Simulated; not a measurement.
Results of a calculation; reference values are marked as such.
Correlation energies from several functionals, in hartree. Species: Sn2+ [Kr] 4d10 5s2; Ar [Ar]; Ir4+ [Xe] 4f14 5d5. Code: a radial shooting solver on a logarithmic mesh with Libxc functionals. Model: non-relativistic Kohn-Sham, LDA (Slater exchange, Perdew-Wang correlation), spin-polarised, spherical densities, point nucleus. Every spin shell is full or empty, so the densities are truly spherical. Functionals are evaluated on that one density, not self-consistently.

functional     Sn2+        Ar     Ir4+
PW92        -4.6732   -1.4232  -7.7156
VWN5        -4.6937   -1.4296  -7.7482
PZ          -4.6717   -1.4212  -7.7152
PBE         -2.5960  -0.70328  -4.5028
LYP         -2.4756  -0.75160  -3.9845
PW91        -2.8074  -0.76769  -4.8399
AM05        -4.3538   -1.2928  -7.2718
OP (B88)    -2.4050  -0.72556  -3.9054
TPSS        -2.5986  -0.70769  -4.4990
SCAN        -2.5961  -0.69222  -4.5312

Timing: 3 timed runs behind this took 0.11 to 0.25 s of wall time each, on one thread (processor not recorded).
